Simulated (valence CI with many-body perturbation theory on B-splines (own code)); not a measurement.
The numbers below are computed, except where a source is named.
# Hyperfine factors and g values of Ds⁷⁶⁺

Method: relativistic CI+MBPT: six valence electrons over a frozen Dirac-Fock core [Ar] 3d10, radial functions for each j: 9 s, 9 p, 8 d, 6 f, 3 g, 1 h, with the one-electron correlation potential Σ1 (screened to all orders), the two-electron term Σ2, the three-electron term Σ3, Breit, model QED; selected single and double excitations, second order for the rest, scaled by the run's own slope (own B-spline code, finite nucleus).

No measured spectrum was set against this ion. As an estimate, large intervals hold to a few tenths of a per cent, small ones and those within an open d or f shell to about a per cent. Among the levels kept, up to 900 cm⁻¹ of a level comes from second order outside the variational space, and about a tenth of that is noise between levels of different J, which matters for small intervals.

A/g_I is the dipole constant over the nuclear g factor μ/I (μ in nuclear magnetons, uniformly magnetised nucleus), B/Q the quadrupole constant per barn. Both hold the static response of the core; the bare values leave it out. Large factors of s and p1/2 electrons are usually good to 5 to 10 %; those of open d and f shells near neutrality can be off by tens of per cent, and small factors of p3/2, d and f electrons come from cancelling terms and can be off by a factor of two or in sign, in half-filled shells by more. B is blank for J = 1/2, where it vanishes, and for nearly pure S terms. Energies count from the lowest level. Levels with J = 0 are left out.

Levels are named by their leading jj configuration (3d3/2^4 stands for four electrons in 3d with j = 3/2), which in mixed levels can hold well under half, so a name can repeat and another be missing. Letters in brackets count levels of one name in rising energy.

```csv
Level,E (eV),g,A/g_I (MHz),A/g_I bare,B/Q (MHz/b),B/Q bare
(4s^2 4p1/2^2 4p3/2^2) J=2,0.0,1.323,274000,263000,24000,23500
(4s^2 4p1/2^2 4p3/2 4d3/2) J=2,290.6,1.045,211000,206000,-6600,-6430
(4s^2 4p1/2^2 4p3/2 4d3/2) J=1,297.8,1.075,206000,201000,-304000,-298000
(4s^2 4p1/2^2 4p3/2 4d3/2) J=3,298.0,1.065,209000,204000,750000,735000
(4s^2 4p1/2^2 4p3/2 4d5/2) J=4,447.0,1.241,134000,130000,737000,721000
(4s^2 4p1/2^2 4p3/2 4d5/2) J=2,455.9,1.213,72900,72500,-428000,-419000
(4s^2 4p1/2^2 4p3/2 4d5/2) J=3,472.8,1.216,117000,114000,-69700,-68100
(4s^2 4p1/2^2 4p3/2 4d5/2) J=1,480.0,1.068,-117000,-108000,92700,90700
(4s^2 4p1/2^2 4d3/2^2) J=2,587.0,0.773,147000,148000,998,960
(4s^2 4p1/2^2 4d3/2 4d5/2) J=3,748.9,1.064,80700,81400,9270,8470
(4s^2 4p1/2^2 4d3/2 4d5/2) J=4,751.7,1.033,94900,95000,320000,313000
(4s^2 4p1/2^2 4d3/2 4d5/2) J=2,756.4,1.130,60700,61500,-89200,-88400
(4s^2 4p1/2^2 4d3/2 4d5/2) J=1,761.7,1.495,-19300,-18800,39100,38300
(4s^2 4p1/2^2 4p3/2 4f5/2) J=3,776.3,0.983,95600,95200,-132000,-131000
(4s^2 4p1/2^2 4p3/2 4f5/2) J=2,780.9,0.922,68700,70900,-414000,-406000
(4s^2 4p1/2^2 4p3/2 4f5/2) J=1,784.3,0.485,-162000,-147000,67000,64600
(4s^2 4p1/2^2 4p3/2 4f5/2) J=4,792.3,1.057,112000,111000,499000,486000
(4s^2 4p1/2^2 4p3/2 4f7/2) J=5,829.9,1.190,93200,91200,652000,631000
(4s^2 4p1/2^2 4p3/2 4f7/2) J=3,830.4,1.141,17100,19000,-513000,-506000
(4s^2 4p1/2^2 4p3/2 4f7/2) J=4,832.2,1.152,69100,68200,-171000,-171000
(4s^2 4p1/2 4p3/2^3) J=1,842.7,1.485,-1560000,-1530000,-324000,-317000
(4s^2 4p1/2^2 4p3/2 4f7/2) J=2,844.0,1.041,-105000,-96600,184000,176000
(4s^2 4p1/2 4p3/2^3) J=2,850.2,1.144,2100000,2050000,-674000,-659000
(4s^2 4p1/2^2 4d5/2^2) J=4,925.1,1.177,53400,54000,80800,78900
(4s^2 4p1/2^2 4d5/2^2) J=2,929.3,1.188,49900,50700,-52000,-50800
(4s 4p1/2^2 4p3/2^3) J=2,1056.3,1.472,4480000,4360000,-630000,-616000
(4s^2 4p1/2^2 4d3/2 4f5/2) J=4,1059.8,0.823,76800,79600,141000,136000
(4s^2 4p1/2^2 4d3/2 4f5/2) J=2,1066.3,0.829,92900,95200,-87100,-87100
(4s 4p1/2^2 4p3/2^3) J=1,1077.7,1.169,-3700000,-3620000,-282000,-276000
(4s^2 4p1/2^2 4d3/2 4f5/2) J=3,1078.7,0.817,70000,72800,-21600,-23400
(4s^2 4p1/2^2 4d3/2 4f5/2) J=1,1089.4,0.880,-99500,-92400,13700,12500
(4s^2 4p1/2^2 4d3/2 4f7/2) J=4,1121.2,1.059,42900,44500,-38400,-42800
(4s^2 4p1/2 4p3/2^2 4d3/2) J=2 [a],1124.9,1.025,1040000,1010000,-317000,-311000
(4s^2 4p1/2 4p3/2^2 4d3/2) J=1,1125.4,1.021,775000,757000,-74600,-73500
(4s^2 4p1/2^2 4d3/2 4f7/2) J=3,1126.7,1.138,20000,21900,-95600,-98300
```

The calculation behind this took 19 min of wall time on one thread of Intel Xeon at 2.3 GHz. The host was shared with other jobs.
